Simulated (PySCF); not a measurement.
Fill in the blanks.

Species: C8H15P.
Numbering: `[CH2:1]=[CH:2][P:3]([CH3:4])([CH3:5])([CH:6]=[CH2:7])[CH:8]=[CH2:9]` (hydrogens: H10, H11 on C1; H12 on C2; H13, H14, H15 on C4; H16, H17, H18 on C5; H19 on C6; H20, H21 on C7; H22 on C8; H23, H24 on C9)

Conformer (atom-mapped SMILES and torsion angles): `[CH2:1]=[CH:2][P:3]([CH3:4])([CH3:5])([CH:6]=[CH2:7])[CH:8]=[CH2:9]`: C1–C2–P3–C4 -132°, C2–P3–C6–C7 146°, C2–P3–C8–C9 -31°.

| property | level | value |
| --- | --- | --- |
| point group of the GFN2-xTB geometry | GFN2-xTB | ? |
| rotational constants A, B, C of the GFN2-xTB geometry | GFN2-xTB | 1.418, 1.236, 1.190 GHz |
| dipole moment | PBE0/pcSseg-1 | ? |
| HOMO energy | PBE0/pcSseg-1 | -5.87 eV |
| LUMO energy | PBE0/pcSseg-1 | -0.48 eV |
| 13C chemical shifts (computed TMS as zero) by class | GIAO PBE0/pcSseg-1 | ? |
| 1H chemical shifts (computed TMS as zero) by class | GIAO PBE0/pcSseg-1 | ? |
| isotropic shieldings of nuclei other than C and H, by class | GIAO PBE0/pcSseg-1 | ? |

Gas-phase values; electronic properties from PySCF, density fitting. Isolated species at its GFN2-xTB geometry, gas phase. NMR classes are plain means over equivalent atoms (diastereotopic ones count apart unless rotation or inversion swaps them), as if these changed places fast; in this geometry the members of some classes differ.

Q: The dipole moment?

A: 0.20 D.

Q: The point group of the GFN2-xTB geometry?

A: C1.

Q: What are the 1H chemical shifts (computed TMS as zero) by class?

A: 6.73 (H12), 6.56 (H22), 6.52 (H11), 6.49 (H10), 6.23 (H19), 6.05 (H24), 5.86 (H23), 5.65 (H21), 5.41 (H20), 1.70 (H13/H14/H15), 0.42 (H16/H17/H18) ppm.

Q: Give the isotropic shieldings of nuclei other than C and H, by class.

A: 465 (P3) ppm.

Q: What are the 13C chemical shifts (computed TMS as zero) by class?

A: 172.5 (C6), 152.8 (C2), 145.1 (C8), 140.0 (C1), 128.8 (C9), 127.2 (C7), 34.6 (C5), 26.1 (C4) ppm.

The rotational constants make it an asymmetric top with κ = (2B − A − C)/(A − C) = -0.6, nearer the prolate limit (−1). The dipole matches unit charges of opposite sign 0.04 Å apart (1 e·Å = 4.8032 D). With B = h/(8π²I), that is 505.379 GHz u Å² over I, the principal moments of inertia are 356.4, 408.9 and 424.9 u Å² (most abundant isotopes).

The PBE0/pcSseg-1 NMR shielding run behind this (24 atoms in its input) took 97 s on one thread (processor not recorded).
